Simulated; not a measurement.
The rubidium ion Rb4+, 33 electrons, occupied as [Ar] 3d10 4s2 4p1 5s2 (not the ground configuration). Calculated with a radial shooting solver on a logarithmic mesh with Libxc functionals: scalar-relativistic Kohn-Sham, PBE, spin-polarised, spherical densities, finite nucleus; open shells are filled with parallel spins first (spin-orbit coupling, left out, can overturn this in heavy ions); Fermi nuclear charge, rms radius 4.2036 fm.

Local quantities along the radius. ELF = 1/(1 + alpha^2) is the electron localisation function; alpha = (tau - tau_W)/tau_unif compares the Pauli kinetic energy density with that of the uniform gas (summed over spins). tau is taken from the large components.

r (bohr)	ELF	alpha
0.003129	1.000	0.02137
0.00414	0.999	0.02327
0.005477	0.999	0.02638
0.007247	0.999	0.03145
0.009589	0.998	0.03997
0.01259	0.997	0.05453
0.01665	0.993	0.08311
0.02204	0.980	0.1439
0.02916	0.924	0.2871
0.03858	0.712	0.6361
0.05063	0.389	1.254
0.067	0.308	1.500
0.08864	0.530	0.9418
0.1173	0.757	0.5660
0.154	0.752	0.5736
0.2037	0.433	1.145
0.2695	0.272	1.636
0.3566	0.596	0.8233
0.4718	0.776	0.5371
0.6193	0.686	0.6763
0.8195	0.330	1.425
1.084	0.266	1.662
1.435	0.382	1.272
1.898	0.055	4.128
2.491	0.357	1.343
3.297	0.973	0.1669
4.362	0.998	0.03925
5.771	1.000	0.01793
7.636	1.000	0.01684

On this mesh the ELF has minima near r = 0.058, 0.27, 0.95, 1.9 bohr, which separate the shells, and maxima near 0.13 (0.79), 0.47 (0.78), 1.2 (0.39).

The calculation behind this took 0.21 s of wall time on one thread (processor not recorded).
